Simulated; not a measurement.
Results of a calculation; reference values are marked as such.
Ionisation ladder of erbium, from Er XLV to Er LXVI. Each ion is in the ground configuration listed by NIST, and IE = E(next ion) - E(this ion). Code: a radial shooting solver on a logarithmic mesh with Libxc functionals. Model: scalar-relativistic Kohn-Sham, exchange-only LDA, spin-polarised, spherical densities, point nucleus; open shells are filled with parallel spins first (spin-orbit coupling, left out, can overturn this in heavy ions).

[
 {"species": "Er XLV", "configuration": "[Ar] 3d6", "E (hartree)": "-11567.0041", "IE, Delta-SCF (eV)": "3626.5", "-e(HOMO) (eV)": "3570.3", "HOMO": "3d down", "<r> HOMO (bohr)": "0.191", "IE, NIST (eV)": "3624", "kind": "theory", "error (eV)": "+2.5"},
 {"species": "Er XLVI", "configuration": "[Ar] 3d5", "E (hartree)": "-11433.7330", "IE, Delta-SCF (eV)": "3776.2", "-e(HOMO) (eV)": "3717.8", "HOMO": "3d up", "<r> HOMO (bohr)": "0.189", "IE, NIST (eV)": "3742", "kind": "theory", "error (eV)": "+34.2"},
 {"species": "Er XLVII", "configuration": "[Ar] 3d4", "E (hartree)": "-11294.9611", "IE, Delta-SCF (eV)": "3896.7", "-e(HOMO) (eV)": "3837.8", "HOMO": "3d up", "<r> HOMO (bohr)": "0.187", "IE, NIST (eV)": "3916", "kind": "theory", "error (eV)": "-19.3"},
 {"species": "Er XLVIII", "configuration": "[Ar] 3d3", "E (hartree)": "-11151.7615", "IE, Delta-SCF (eV)": "4018.2", "-e(HOMO) (eV)": "3958.8", "HOMO": "3d up", "<r> HOMO (bohr)": "0.186", "IE, NIST (eV)": "4038", "kind": "theory", "error (eV)": "-19.8"},
 {"species": "Er XLIX", "configuration": "[Ar] 3d2", "E (hartree)": "-11004.0960", "IE, Delta-SCF (eV)": "4140.6", "-e(HOMO) (eV)": "4080.8", "HOMO": "3d up", "<r> HOMO (bohr)": "0.184", "IE, NIST (eV)": "4170", "kind": "theory", "error (eV)": "-29.4"},
 {"species": "Er L", "configuration": "[Ar] 3d1", "E (hartree)": "-10851.9310", "IE, Delta-SCF (eV)": "4263.8", "-e(HOMO) (eV)": "4203.7", "HOMO": "3d up", "<r> HOMO (bohr)": "0.183", "IE, NIST (eV)": "4294", "kind": "theory", "error (eV)": "-30.2"},
 {"species": "Er LI", "configuration": "[Ar]", "E (hartree)": "-10695.2404", "IE, Delta-SCF (eV)": "4709.1", "-e(HOMO) (eV)": "4657.0", "HOMO": "3p", "<r> HOMO (bohr)": "0.205", "IE, NIST (eV)": "4639", "kind": "theory", "error (eV)": "+70.1"},
 {"species": "Er LII", "configuration": "[Ne] 3s2 3p5", "E (hartree)": "-10522.1836", "IE, Delta-SCF (eV)": "4817.6", "-e(HOMO) (eV)": "4765.8", "HOMO": "3p down", "<r> HOMO (bohr)": "0.204", "IE, NIST (eV)": "4748", "kind": "theory", "error (eV)": "+69.6"},
 {"species": "Er LIII", "configuration": "[Ne] 3s2 3p4", "E (hartree)": "-10345.1403", "IE, Delta-SCF (eV)": "4924.5", "-e(HOMO) (eV)": "4873.6", "HOMO": "3p down", "<r> HOMO (bohr)": "0.203", "IE, NIST (eV)": "4866", "kind": "theory", "error (eV)": "+58.5"},
 {"species": "Er LIV", "configuration": "[Ne] 3s2 3p3", "E (hartree)": "-10164.1681", "IE, Delta-SCF (eV)": "5065.1", "-e(HOMO) (eV)": "5011.2", "HOMO": "3p up", "<r> HOMO (bohr)": "0.202", "IE, NIST (eV)": "4978", "kind": "theory", "error (eV)": "+87.1"},
 {"species": "Er LV", "configuration": "[Ne] 3s2 3p2", "E (hartree)": "-9978.0307", "IE, Delta-SCF (eV)": "5176.4", "-e(HOMO) (eV)": "5122.8", "HOMO": "3p up", "<r> HOMO (bohr)": "0.201", "IE, NIST (eV)": "5329", "kind": "theory", "error (eV)": "-152.6"},
 {"species": "Er LVI", "configuration": "[Ne] 3s2 3p1", "E (hartree)": "-9787.8015", "IE, Delta-SCF (eV)": "5286.2", "-e(HOMO) (eV)": "5233.5", "HOMO": "3p up", "<r> HOMO (bohr)": "0.200", "IE, NIST (eV)": "5455", "kind": "theory", "error (eV)": "-168.8"},
 {"species": "Er LVII", "configuration": "[Ne] 3s2", "E (hartree)": "-9593.5385", "IE, Delta-SCF (eV)": "5706.7", "-e(HOMO) (eV)": "5660.3", "HOMO": "3s", "<r> HOMO (bohr)": "0.204", "IE, NIST (eV)": "5695", "kind": "theory", "error (eV)": "+11.7"},
 {"species": "Er LVIII", "configuration": "[Ne] 3s1", "E (hartree)": "-9383.8196", "IE, Delta-SCF (eV)": "5826.7", "-e(HOMO) (eV)": "5779.7", "HOMO": "3s up", "<r> HOMO (bohr)": "0.203", "IE, NIST (eV)": "5815", "kind": "theory", "error (eV)": "+11.7"},
 {"species": "Er LIX", "configuration": "[Ne]", "E (hartree)": "-9169.6916", "IE, Delta-SCF (eV)": "13204.0", "-e(HOMO) (eV)": "13060.0", "HOMO": "2p", "<r> HOMO (bohr)": "0.0752", "IE, NIST (eV)": "12918", "kind": "theory", "error (eV)": "+286.0"},
 {"species": "Er LX", "configuration": "[He] 2s2 2p5", "E (hartree)": "-8684.4539", "IE, Delta-SCF (eV)": "13501.3", "-e(HOMO) (eV)": "13358.3", "HOMO": "2p down", "<r> HOMO (bohr)": "0.0747", "IE, NIST (eV)": "13217", "kind": "theory", "error (eV)": "+284.3"},
 {"species": "Er LXI", "configuration": "[He] 2s2 2p4", "E (hartree)": "-8188.2896", "IE, Delta-SCF (eV)": "13793.0", "-e(HOMO) (eV)": "13653.5", "HOMO": "2p down", "<r> HOMO (bohr)": "0.0742", "IE, NIST (eV)": "13548", "kind": "theory", "error (eV)": "+245.0"},
 {"species": "Er LXII", "configuration": "[He] 2s2 2p3", "E (hartree)": "-7681.4079", "IE, Delta-SCF (eV)": "14191.2", "-e(HOMO) (eV)": "14041.3", "HOMO": "2p up", "<r> HOMO (bohr)": "0.0736", "IE, NIST (eV)": "13855", "kind": "theory", "error (eV)": "+336.2"},
 {"species": "Er LXIII", "configuration": "[He] 2s2 2p2", "E (hartree)": "-7159.8922", "IE, Delta-SCF (eV)": "14498.2", "-e(HOMO) (eV)": "14349.3", "HOMO": "2p up", "<r> HOMO (bohr)": "0.0732", "IE, NIST (eV)": "15146", "kind": "theory", "error (eV)": "-647.8"},
 {"species": "Er LXIV", "configuration": "[He] 2s2 2p1", "E (hartree)": "-6627.0944", "IE, Delta-SCF (eV)": "14799.3", "-e(HOMO) (eV)": "14654.0", "HOMO": "2p up", "<r> HOMO (bohr)": "0.0727", "IE, NIST (eV)": "15511", "kind": "theory", "error (eV)": "-711.7"},
 {"species": "Er LXV", "configuration": "[He] 2s2", "E (hartree)": "-6083.2300", "IE, Delta-SCF (eV)": "15991.2", "-e(HOMO) (eV)": "15880.0", "HOMO": "2s", "<r> HOMO (bohr)": "0.0826", "IE, NIST (eV)": "15971", "kind": "theory", "error (eV)": "+20.2"},
 {"species": "Er LXVI", "configuration": "[He] 2s1", "E (hartree)": "-5495.5648", "IE, Delta-SCF (eV)": "16292.2", "-e(HOMO) (eV)": "16178.9", "HOMO": "2s up", "<r> HOMO (bohr)": "0.0822", "IE, NIST (eV)": "16274.6", "kind": "theory", "error (eV)": "+17.6"}
]

Reference values: NIST Atomic Spectra Database (exp. = measured, semi-emp. = semi-empirical, theory = theoretical value adopted there). The ionisation energy per charge of the ion left behind rises most, in proportion, at Er LIX ([Ne]), from 100.46 to 223.80 eV. Open shells are spherical and high-spin; term and fine-structure splittings are not resolved. Spin-orbit splitting is averaged out at the scalar-relativistic level. Nuclear size, the Breit interaction and QED, all absent here, shift the 1s and 2s values of heavy ions.

Time and hardware: 23 timed runs behind this took 0.03 to 0.13 s of wall time each (median 0.1 s), on one thread (processor not recorded).
